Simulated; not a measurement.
A geometry optimisation was started from the structure below. C2H6Ge (intended: SMILES C=[CH][GeH3]), positions of C1 and Ge3 exchanged.

```xyz
9

C     -1.2993     0.0889     0.0038
C      0.5466     0.0874     0.5453
Ge     1.5147    -0.1781    -0.3307
H      1.2820    -0.3988    -1.3676
H      2.5518    -0.1755    -0.0116
H      0.7951     0.3063     1.5786
H     -2.0757    -0.9719     0.8248
H     -1.4064    -0.2483    -1.5056
H     -1.9089     1.4901     0.2631
```
Charge 0, spin multiplicity 1.

### Question
Does this structure survive relaxation with PBE/def2-TZVP, restricted, and what comes out?

### Answer
After 9 energy evaluations the energy has fallen by 463.7 kcal/mol and it rearranges, SMILES C[CH]=[GeH2]. Against the start: Newly counted as bonds: C1–C2 (1.92 → 1.50 Å), C1–H7 (1.55 → 1.10 Å), C1–H8 (1.55 → 1.10 Å), C1–H9 (1.55 → 1.10 Å). The end point (Cs): minimum.

Final geometry:
Distances (Å): C1–C2 1.496, C1–H7 1.104, C1–H8 1.099, C1–H9 1.104, C2–Ge3 1.794, C2–H6 1.094, Ge3–H4 1.538, Ge3–H5 1.535; angles (°): C2–C1–H7 111.3, C2–C1–H8 112.7, C2–C1–H9 111.3, H7–C1–H8 107.5, H7–C1–H9 106.2, H8–C1–H9 107.5, C1–C2–Ge3 126.8, C1–C2–H6 117.0, Ge3–C2–H6 116.2, C2–Ge3–H4 122.1, C2–Ge3–H5 121.9, H4–Ge3–H5 116.0.

Another start of this set ends 12.4 kcal/mol lower at this level (the intended structure, SMILES C=[CH][GeH3]; Cs). Bonds are judged by distance (1.2 times the sum of covalent radii, 1.32 for bridging hydrogen, 1.5 where pieces are held stiffly; atoms across a flat four-ring of two O, N, S or halogen bridges, and doubly bridged s-block atoms, are not joined).
